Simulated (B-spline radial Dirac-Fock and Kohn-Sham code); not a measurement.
Two-hole binding energies of At⁵⁷⁺

System: At⁵⁷⁺, configuration [Ar] 3d10.

The computed values come from a B-spline atomic structure program: relaxed Dirac-Fock hole states (ΔSCF) with Breit and QED corrections and a finite nucleus. U is the two-hole binding energy less the two single-hole energies, the effective repulsion of the holes after relaxation. Each two-hole energy is an average over J within one jj subconfiguration.

```tsv
holes	E(a) (eV)	E(b) (eV)	E(ab) (eV)	U (eV)
1s⁻¹ 2p1/2⁻¹	99188.7	20171.9	119974.0	613.4
1s⁻¹ 3p3/2⁻¹	99188.7	6571.1	105964.3	204.5
1s⁻¹ 3d5/2⁻¹	99188.7	5975.7	105359.2	194.8
2p1/2⁻²	20171.9	20171.9	40788.6	444.9
2p1/2⁻¹ 2p3/2⁻¹	20171.9	17585.8	38134.4	376.7
2p3/2⁻²	17585.8	17585.8	35530.2	358.5
2s⁻¹ 3p1/2⁻¹	20862.9	7190.4	28244.4	191.1
2p1/2⁻¹ 3s⁻¹	20171.9	7491.0	27847.9	185.0
2s⁻¹ 3d3/2⁻¹	20862.9	6106.0	27163.4	194.5
2p1/2⁻¹ 3p3/2⁻¹	20171.9	6571.1	?	?
2p1/2⁻¹ 3d5/2⁻¹	20171.9	5975.7	26340.7	193.1
2p3/2⁻¹ 3p1/2⁻¹	17585.8	7190.4	24969.2	193.0
3p1/2⁻²	7190.4	7190.4	14535.5	154.7
3d3/2⁻²	6106.0	6106.0	12369.1	157.1
```

Problem. Give the missing two-hole energy and U.

Solution. E(ab) = 26926.8 eV and U = 183.9 eV.
